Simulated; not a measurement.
Ionisation of the bohrium ion Bh2+, [Rn] 5f14 6d4 7s1, to [Rn] 5f14 6d4 as the strength of local exchange is varied. Calculated with a radial shooting solver on a logarithmic mesh with Libxc functionals: Dirac Kohn-Sham, Slater X-alpha exchange (alpha = 2/3 is LDA exchange), no correlation, spin-unpolarised, spherical densities, finite nucleus; open shells fill j = l - 1/2 first; Fermi nuclear charge, rms radius 5.97 fm (estimated from 0.836 A^(1/3) + 0.57 fm).

| alpha | E(Bh2+) (hartree) | exchange (hartree) | IE (eV) | -e of the level emptied (eV) | <r> of it (bohr) |
|---|---|---|---|---|---|
| 0.604 | -41703.0151 | -550.2759 | 25.087 | 20.976 (7s1/2) | 2.640 |
| 0.667 | -41760.4525 | -608.5428 | 25.713 | 21.586 (7s1/2) | 2.613 |
| 0.776 | -41860.0226 | -709.7418 | 26.815 | 22.662 (7s1/2) | 2.566 |
| 0.777 | -41860.9372 | -710.6725 | 26.825 | 22.672 (7s1/2) | 2.566 |
| 0.798 | -41880.1492 | -730.2268 | 27.040 | 22.883 (7s1/2) | 2.557 |
| 0.846 | -41924.0964 | -774.9909 | 27.534 | 23.367 (7s1/2) | 2.537 |
| 0.924 | -41995.6125 | -847.9356 | 28.346 | 24.165 (7s1/2) | 2.505 |

NIST Atomic Spectra Database: 26.7 +/- 0.5 eV (semi-empirical). The Delta-SCF value meets it near alpha = 0.76. Spin polarisation and multiplet splitting are left out, so open shells lie too high by an amount that depends on their filling.

Beside tabulated values, note that spin-unpolarised runs miss the spin-polarisation part of the exchange energy of open shells.

Timing: 14 timed runs behind this took 0.18 to 0.19 s of wall time each (median 0.18 s), on one thread (processor not recorded).
